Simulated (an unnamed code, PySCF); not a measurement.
Spin gap between two states, R1 and P1; the higher of the two is an excited state, each structure at its B3LYP-D3(BJ)/def2-TZVP stationary point, reached from a drawn start (curvature not checked).
R1, C6H4 (SMILES C1=C=CC=CC=1) (charge 0, multiplicity 1):
```json
[
 {"atom": "C", "x (Å)": "0.9780", "y (Å)": "0.2930", "z (Å)": "0.0000"},
 {"atom": "C", "x (Å)": "-0.2353", "y (Å)": "0.9934", "z (Å)": "0.0000"},
 {"atom": "C", "x (Å)": "-1.4825", "y (Å)": "0.3425", "z (Å)": "0.0000"},
 {"atom": "C", "x (Å)": "-1.3088", "y (Å)": "-1.0255", "z (Å)": "0.0000"},
 {"atom": "C", "x (Å)": "-0.2337", "y (Å)": "-1.6462", "z (Å)": "0.0000"},
 {"atom": "C", "x (Å)": "1.0378", "y (Å)": "-1.1126", "z (Å)": "0.0000"},
 {"atom": "H", "x (Å)": "1.9065", "y (Å)": "0.8515", "z (Å)": "0.0000"},
 {"atom": "H", "x (Å)": "-0.2159", "y (Å)": "2.0768", "z (Å)": "0.0000"},
 {"atom": "H", "x (Å)": "-2.4188", "y (Å)": "0.8814", "z (Å)": "0.0000"},
 {"atom": "H", "x (Å)": "1.9728", "y (Å)": "-1.6541", "z (Å)": "0.0000"}
]
```
P1, C6H4 (SMILES C1=C=CC=CC=1) (charge 0, multiplicity 3):
```xyz
10

C      0.98795     0.32348     0.00000
C     -0.21382     1.01732     0.00000
C     -1.43186     0.32498     0.00000
C     -1.40767    -1.04648     0.00000
C     -0.20242    -1.74233     0.00000
C      0.99739    -1.07754     0.00000
H      1.92684     0.86234     0.00000
H     -0.21660     2.09985     0.00000
H     -2.37358     0.86263     0.00000
H      1.93387    -1.62427     0.00000
```

P less R. No zero-point or thermal terms; singlets are restricted closed shells; open shells are unrestricted.

Correlated levels freeze the cores.

The values were computed with the unnamed code with Gaussian orbitals; PySCF for the D3/D4 terms. Each number belongs to the level named beside it.

```tsv
level	spin gap (kcal/mol)
PBE-D3(BJ)/def2-TZVPP	34.58
revPBE/def2-TZVPP	32.63
r2SCAN/def2-TZVPP	25.44
B97M-V/def2-TZVPP	30.64
B2PLYP-D3(BJ)/def2-TZVPP	35.84
MP2/cc-pVDZ	54.00
MP2/cc-pVQZ	61.60
SCS-MP2/cc-pVDZ	51.89
CCSD(T)/cc-pVDZ	[?]
```

Problem. Some entries are withheld; supply them.

Solution. 
- CCSD(T)/cc-pVDZ, spin gap (kcal/mol): 33.30

Doubts at one or more of the structures used: a spin-contaminated determinant (MP2/cc-pVDZ, MP2/cc-pVQZ, SCS-MP2/cc-pVDZ, CCSD(T)/cc-pVDZ).
